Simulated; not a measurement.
Problem. Charge is removed step by step from the 5s level of neutral xenon, starting from [Xe]. Code: a radial shooting solver on a logarithmic mesh with Libxc functionals. Model: scalar-relativistic Kohn-Sham, r2SCAN, spin-unpolarised, spherical densities, finite nucleus; meta-GGA in the generalised Kohn-Sham scheme; Fermi nuclear charge, rms radius 4.7859 fm. At the starting occupation the eigenvalue is -20.422 eV. Estimate the energy to remove one whole electron from this level, the eigenvalue at the end, and how far E(n) bends from a straight line.

Solution. Delta-SCF 25.357 eV; final eigenvalue -30.465 eV; the deviation from the straight line is -1.256 eV at 0.5 electron removed, the largest on the grid computed. Slater's transition state (half an electron removed) gives 25.326 eV. Integrating minus the eigenvalue over the occupation (Janak's theorem) gives 25.365 eV. In this scalar-relativistic scheme the density is built from large components alone, so the theorem holds only approximately. The mean slope of the eigenvalue, de/dn, is 10.0 eV per electron.

Cost: 11 timed runs behind this needed 0.12 to 0.14 s of wall time each (median 0.13 s), on one thread (processor not recorded).
